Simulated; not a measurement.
`C=N[SiH](C)Cl` → `C=N[SiH2]Cl` + `[CH2]` (triplet)  (formal loss of a carbene)

Program: an electronic-structure code. Geometries: PBE0-D4/def2-TZVP. ΔE: electronic, gas phase. CCSD(T)/CBS adds triple-zeta CCSD(T) − MP2 to the extrapolated MP2 energy (def2 sets, frozen cores). This one scheme is used for every species. DFT in def2-TZVPP. Triplets are unrestricted, without spin–orbit coupling. One conformer a species, not always the lowest.

`C=N[SiH](C)Cl`:

```xyz
11

C     1.250   -1.676    0.728
N     0.282   -0.893    0.900
Si    0.086    0.699    0.261
C    -1.450    0.761   -0.769
Cl    1.704    1.260   -0.909
H     1.245   -2.669    1.193
H     2.136   -1.431    0.124
H     0.047    1.631    1.410
H    -1.617    1.771   -1.150
H    -2.314    0.465   -0.168
H    -1.369    0.080   -1.619
```

`C=N[SiH2]Cl`:

Z-matrix (Å, degrees):
```
Si
N 1 1.722
Cl 1 2.066 2 113.1
H 1 1.478 2 108.1 3 119.3
H 1 1.478 2 108.1 3 -119.3
C 2 1.257 1 127.9 3 -0.0
H 6 1.099 2 123.8 1 -0.0
H 6 1.096 2 120.1 1 180.0
```

`[CH2]` (triplet):

Z-matrix (Å, degrees):
```
C
H 1 1.079
H 1 1.079 2 134.9
```

```tsv
level	ΔE (eV)	difference from CCSD(T)/CBS
r2SCAN-D4	4.87	-0.20
ωB97M-V	5.12	0.05
PBE	5.06	-0.01
r2SCAN	4.85	-0.22
PBE0	4.99	-0.08
HF/def2-TZVPP	3.49	-1.58
HF/def2-QZVPP	3.49	-1.58
MP2/def2-QZVPP	5.18	0.11
SCS-MP2/def2-QZVPP	5.16	0.09
HF/CBS(def2)	3.49	-1.58
CCSD(T)/CBS	5.07	0
```

Largest T1 diagnostic among the species: 0.012.

From PBE to PBE0 (25 % exact exchange), in def2-TZVPP and without D4, ΔE moves by −0.07 eV. The D4 term adds +0.12 eV with B3LYP and +0.07 eV with PBE0; it sums over pairs of atoms, weighted by their polarisabilities, and B3LYP, whose exchange is more repulsive, gets the larger term.

B3LYP here is the variant with VWN-RPA as its local correlation; programs differ in this.

CCSD(T)/CBS has its own doubt, a few kJ/mol and more with outer-core shells, so smaller differences from it don't rank the levels.

Wall times of runs on species here (3 to 11 atoms): PBE0-D4/def2-TZVPP single point (3 runs), 0.5 to 3.5 s each on 2 to 4 threads; CCSD(T)/def2-QZVPP single point, 5.5 s on 2 threads; B97M-V/def2-TZVPP single point (2 runs), 1.1 to 12 s each on 2 threads; MP2/def2-QZVPP single point (2 runs), 20 s each on 2 to 4 threads; PBE0-D4/def2-TZVP relaxation (3 runs), 2.4 to 37 s each on 2 to 4 threads; CCSD(T)/def2-TZVPP single point (3 runs), 1 s to 2.4 min each on 2 to 4 threads. They ran on various AMD EPYC and Arm Neoverse processors. The hosts were shared, and the program was a development build.
